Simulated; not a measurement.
Basis sets compared for Cu(C2H4)(NH2) (C2H6CuN). Total charge 0; singlet. Geometry PBE0-D4/def2-SVP. The program on 4 threads of Arm Neoverse V2 on a shared host; times are rough, and most runs start from earlier orbitals.

```xyz
10

Cu   -0.259   -0.422    0.190
C     0.059    1.329   -0.741
C     1.248    0.835   -0.236
H    -0.215    1.186   -1.791
H    -0.516    2.088   -0.197
H     1.648    1.187    0.720
H     1.949    0.286   -0.874
N    -1.117   -1.846    0.833
H    -1.535   -1.921    1.754
H    -1.263   -2.722    0.343
```

Binding counts from free atoms (Cu doublet, C triplet, H doublet, N quartet) in the same basis, without a counterpoise term.

```csv
level,functions,energy (Eh),HOMO (eV),LUMO (eV),binding per atom (eV),wall time
PBE-D4/def2-SVP,103,-1774.3325,-4.16,-1.70,3.80,1 s
PBE-D4/def2-TZVP,174,-1774.7444,-4.61,-2.00,3.75,2.3 s
r2SCAN-D4/def2-TZVP,174,-1775.0658,-4.76,-1.88,3.68,4.1 s
PBE0-D4/def2-SVP,103,-1774.3406,-5.16,-0.92,3.67,1.2 s
PBE0-D4/def2-TZVP (with forces),174,-1774.7402,-5.57,-1.17,3.63,4.3 s
```

Task: Estimate the rows for PBE-D4/def2-TZVPD, r2SCAN-D4/def2-TZVPD, PBE0-D4/def2-TZVPD.

Result: 
| level | functions | energy (Eh) | HOMO (eV) | LUMO (eV) | binding per atom (eV) | wall time |
| --- | --- | --- | --- | --- | --- | --- |
| PBE-D4/def2-TZVPD | 213 | -1774.7483 | -4.74 | -2.10 | 3.76 | 2.1 s |
| r2SCAN-D4/def2-TZVPD | 213 | -1775.0686 | -4.87 | -1.96 | 3.68 | 4.4 s |
| PBE0-D4/def2-TZVPD | 213 | -1774.7436 | -5.69 | -1.26 | 3.64 | 2.7 s |
